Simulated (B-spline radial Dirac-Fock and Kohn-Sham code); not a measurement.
**Characteristic X-ray lines: Cf⁵⁸⁺**

System: californium as Cf⁵⁸⁺, configuration [Kr] 4d4.

Method: Dirac-Fock ΔSCF + Breit + QED. Computed with a B-spline atomic structure program. A line energy is the difference of two single-hole energies; the list is a selection of electric-dipole transitions between resolved j subshells. Correlation energy is missing from these numbers.

```tsv
line	energy (eV)	wavelength (Å)
Kβ2' (K-N3)	134238.2	0.092361
Kβ2'' (K-N2)	133820.6	0.092650
Kβ1 (K-M3)	129963.5	0.095399
Kβ3 (K-M2)	128696.8	0.096338
Kα1 (K-L3)	115043.4	0.10777
Kα2 (K-L2)	109835.1	0.11288
Lγ3 (L1-N3)	25309.9	0.48986
Lγ2 (L1-N2)	24892.3	0.49808
Lγ5 (L2-N1)	23795.3	0.52104
Lβ3 (L1-M3)	21035.2	0.58941
Lβ1 (L2-M4)	20735.5	0.59793
Lβ4 (L1-M2)	19768.5	0.62718
Lβ6 (L3-N1)	18587.0	0.66705
Lη (L2-M1)	18459.6	0.67165
Lα1 (L3-M5)	15773.2	0.78604
Lα2 (L3-M4)	15527.3	0.79849
Lℓ (L3-M1)	13251.3	0.93564
Mζ1 (M5-N3)	3421.6	3.6235
Mζ2 (M4-N2)	3250.0	3.8150
```
